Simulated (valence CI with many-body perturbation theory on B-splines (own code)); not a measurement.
Results of a calculation; reference values are marked as such.
# At LXXXI: magnetic and hyperfine properties of the levels

Level of theory: configuration interaction combined with many-body perturbation theory (CI+MBPT): three valence electrons over a frozen Dirac-Fock core [He], radial functions for each j: 11 s, 11 p, 10 d, 8 f, 5 g, 2 h, with the one-electron correlation potential Σ1 (screened to all orders), the two-electron term Σ2, the three-electron term Σ3, Breit, model QED; selected single and double excitations, second order for the rest, scaled by the run's own slope (own B-spline code, finite nucleus).

No measured spectrum was set against this ion. As an estimate, large intervals hold to a few tenths of a per cent, small ones and those within an open d or f shell to about a per cent.

A/g_I is the dipole constant over the nuclear g factor μ/I (μ in nuclear magnetons, uniformly magnetised nucleus), B/Q the quadrupole constant per barn. Both hold the static response of the core; the bare values leave it out. Large factors of s and p1/2 electrons are usually good to 5 to 10 %; those of open d and f shells near neutrality can be off by tens of per cent, and small factors of p3/2, d and f electrons come from cancelling terms and can be off by a factor of two or in sign, in half-filled shells by more. B is blank for J = 1/2, where it vanishes, and for nearly pure S terms. Energies count from the lowest level.

Levels are named by their leading jj configuration (3d3/2^4 stands for four electrons in 3d with j = 3/2), which in mixed levels can hold well under half, so a name can repeat and another be missing. Letters in brackets count levels of one name in rising energy.

```csv
Level,E (× 10³ cm⁻¹),g,A/g_I (MHz),A/g_I bare,B/Q (MHz/b),B/Q bare
(2s^2 2p1/2) J=1/2,0.00,0.596,1.55e+07,1.54e+07,,
(2s 2p1/2^2) J=1/2,2815.7,1.980,4.57e+07,4.52e+07,,
(2s^2 2p3/2) J=3/2,22494,1.285,1350000,1380000,2740000,2750000
(2s 2p1/2 2p3/2) J=3/2 [a],24494,1.600,1.05e+07,1.04e+07,2150000,2150000
(2s 2p1/2 2p3/2) J=5/2,24841,1.285,1.31e+07,1.30e+07,2490000,2500000
(2s 2p1/2 2p3/2) J=1/2,25576,1.275,-1.82e+07,-1.79e+07,,
(2s 2p1/2 2p3/2) J=3/2 [b],25584,0.964,-34900,37200,1310000,1310000
(2p1/2^2 2p3/2) J=3/2,28475,1.293,1270000,1320000,2670000,2680000
(2s 2p3/2^2) J=5/2,47132,1.407,1.03e+07,1.02e+07,237000,237000
(2s 2p3/2^2) J=1/2,48204,1.912,4.61e+07,4.56e+07,,
(2s 2p3/2^2) J=3/2,48208,1.155,-7620000,-7480000,-190000,-190000
(2p1/2 2p3/2^2) J=3/2,50473,1.422,-1570000,-1480000,94600,94700
(2p1/2 2p3/2^2) J=5/2,50650,1.147,4140000,4170000,-6970,-6980
(2p1/2 2p3/2^2) J=1/2,51230,0.596,1.56e+07,1.55e+07,,
(2p3/2^3) J=3/2,73386,1.277,1300000,1360000,-2780000,-2780000
(2s^2 3s) J=1/2,119450,1.973,1.36e+07,1.35e+07,,
(2s^2 3p1/2) J=1/2,120360,0.647,4730000,4710000,,
(2s 2p1/2 3s) J=1/2 [a],121340,2.344,2.65e+07,2.63e+07,,
(2s 2p1/2 3s) J=3/2,121600,1.508,2.51e+07,2.49e+07,-145000,-145000
(2s 2p1/2 3s) J=1/2 [b],121920,0.662,2.35e+07,2.34e+07,,
(2s 2p1/2 3p1/2) J=1/2 [a],122100,0.247,-2400000,-2310000,,
(2s 2p1/2 3p1/2) J=3/2,122360,1.064,2.22e+07,2.20e+07,-141000,-141000
(2s 2p1/2 3p1/2) J=1/2 [b],122840,1.881,4.66e+07,4.61e+07,,
(2p1/2^2 3s) J=1/2,124670,1.975,1.32e+07,1.31e+07,,
(2p1/2^2 3p1/2) J=1/2,125370,0.636,4760000,4740000,,
(2s^2 3p3/2) J=3/2,127000,1.313,421000,431000,865000,865000
(2s^2 3d3/2) J=3/2,127540,0.779,262000,262000,167000,168000
(2s 2p1/2 3p3/2) J=3/2 [a],128870,1.379,1960000,1960000,852000,853000
(2s 2p1/2 3p3/2) J=5/2,129100,1.265,9120000,9050000,586000,587000
(2s 2p1/2 3p3/2) J=3/2 [b],129210,1.234,6970000,6930000,288000,289000
(2s 2p1/2 3p3/2) J=1/2,129240,1.336,-1.98e+07,-1.96e+07,,
(2s^2 3d5/2) J=5/2,129310,1.214,3580000,3550000,320000,321000
(2s 2p1/2 3d3/2) J=3/2 [a],129320,0.575,-3740000,-3680000,164000,165000
(2s 2p1/2 3d3/2) J=5/2,129600,0.984,1.25e+07,1.24e+07,31000,31800
(2s 2p1/2 3d3/2) J=3/2 [b],129760,1.125,1.23e+07,1.22e+07,140000,140000
(2s 2p1/2 3d3/2) J=1/2,129790,0.444,-2.02e+07,-2.00e+07,,
(2s 2p1/2 3d5/2) J=5/2 [a],131100,1.290,2740000,2700000,182000,183000
(2s 2p1/2 3d5/2) J=7/2,131370,1.208,8900000,8830000,29900,30900
(2s 2p1/2 3d5/2) J=5/2 [b],131470,1.075,1030000,1030000,262000,263000
(2s 2p1/2 3d5/2) J=3/2,131470,1.134,-1.16e+07,-1.15e+07,117000,118000
```

Time and hardware: the calculation behind this took 77 s (wall time) on one thread of Arm Neoverse V2. The host was shared with other jobs.
